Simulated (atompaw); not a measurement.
# Logarithmic derivatives: terbium (Tb), PAW (atompaw)

Tb (Z = 65), PAW, made with atompaw 4.2.0.5 (PBE, scalar-relativistic). Core [Kr] 4d10 4f8, reference 5s2 5p6 5d1 6s2 6p0. Waves: 5s (bound): rc 2.35 bohr; 6s (bound): rc 1.92 bohr; 5p (bound): rc 2.10 bohr; 6p (bound, empty): rc 2.05 bohr; 5d (bound): rc 3.00 bohr; 5d channel at 0.25 Ry: rc 3.00 bohr. Local part: ultrasoft scheme with l = 3 at 0.5 Ry, radius 2.60 bohr. Core correction: smooth core density matched at 2.35 bohr. Augmentation charge: sinc compensation charge, radius 2.20 bohr; PAW radius 3.00 bohr; waves and projectors: custom polynom vanderbiltortho.

The phase is arctan(r·u′/u) with u = r·R(r), unwrapped; energies in Ry, scanned from -6 to 5 Ry. A pole is an energy at which the radial function vanishes at the test radius. The pseudo phase is shifted by a multiple of π to meet the all-electron one at the reference energy, and phase errors are pseudo minus all-electron; the curves can meet again beyond the range given. Levels narrower than the energy grid can be missing from the lists of poles.

Question: For each channel, where are the poles, and over which energies does the pseudopotential scatter like the atom?

Answer:

| channel | radius (bohr) | reference energy (Ry) | poles, all-electron | poles, pseudo | unbroken range about the reference energy with phases within 0.05 rad | phase error 1 Ry above the reference energy (rad) |
| --- | --- | --- | --- | --- | --- | --- |
| s | 3.01 | -0.31 | -3.73, 2.01 | -3.73, 1.97 | below 3.8 | -0.002 |
| p | 3.01 | -0.10 | -1.95, 3.27 | -1.95, 3.27 | the whole range | +0.001 |
| d | 3.01 | -0.18 | 0.45 | 0.45 | below 2.3 | +0.000 |

Phases in the p channel:

```csv
E (Ry),all-electron,pseudo
-6.00,1.427,1.427
-5.52,1.419,1.419
-5.04,1.411,1.411
-4.56,1.400,1.400
-4.08,1.387,1.387
-3.60,1.369,1.369
-3.12,1.342,1.342
-2.64,1.284,1.284
-2.16,0.336,0.336
-1.68,-1.722,-1.722
-1.20,-1.811,-1.811
-0.72,-1.890,-1.890
-0.24,-2.014,-2.014
0.24,-2.296,-2.296
0.72,-3.170,-3.170
1.20,-4.130,-4.130
1.68,-4.446,-4.445
2.16,-4.576,-4.576
2.64,-4.649,-4.649
3.12,-4.699,-4.699
3.60,-4.739,-4.739
4.08,-4.777,-4.776
4.56,-4.816,-4.815
```

Run time: the atompaw run behind this took 20 s of wall time on one thread (processor not recorded).
